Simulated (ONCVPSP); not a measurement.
**LDA (Perdew-Zunger) ONCV dataset for tellurium (Te), scalar-relativistic all-electron reference.**

| Quantity | Value |
| --- | --- |
| Element | Te (Z = 52) |
| Generator | ONCVPSP 4.0.1 |
| Type | optimised norm-conserving Vanderbilt (ONCV) |
| Functional | LDA (Perdew-Zunger) |
| Relativity | scalar-relativistic |
| Frozen core | [Kr] |
| Valence charge | 16 |
| Reference configuration | 4d10 5s2 5p4 |
| Partial waves | 5s: rc 1.45 bohr, ncon 4, nbas 8, qcut 4 1/bohr, 2 projectors, debl 1.1 Ha; 5p: rc 2.05 bohr, ncon 4, nbas 8, qcut 4.3 1/bohr, 3 projectors, debl 3.7 Ha; 4d: rc 0.85 bohr, ncon 5, nbas 8, qcut 9.9 1/bohr, local |
| Local potential | the d channel |
| Core correction | Teter function, fcfact 1.5, rcfact 1.5 |

All-electron outer shells of the reference configuration (LDA (Perdew-Zunger), scalar-relativistic, ld1.x):

| shell | level (eV) | outermost node (bohr) | outermost maximum (bohr) |
| --- | --- | --- | --- |
| 4s | -163.99 | 0.38 | 0.70 |
| 4p | -114.19 | 0.38 | 0.74 |
| 4d | -41.70 | 0.36 | 0.81 |
| 5s | -15.36 | 0.91 | 1.77 |
| 5p | -6.12 | 1.00 | 2.17 |

Task: Is a potential produced?

Result: No. ONCVPSP 4.0.1 stopped with "optimize: ERROR ps0norm > uunorm, code will stop": the continuity conditions at rc already need more norm inside rc than the all-electron wave has, so norm conservation cannot be met. It happened in the s channel.

The ONCVPSP run behind this lasted 0.3 s of wall time on one thread (processor not recorded).
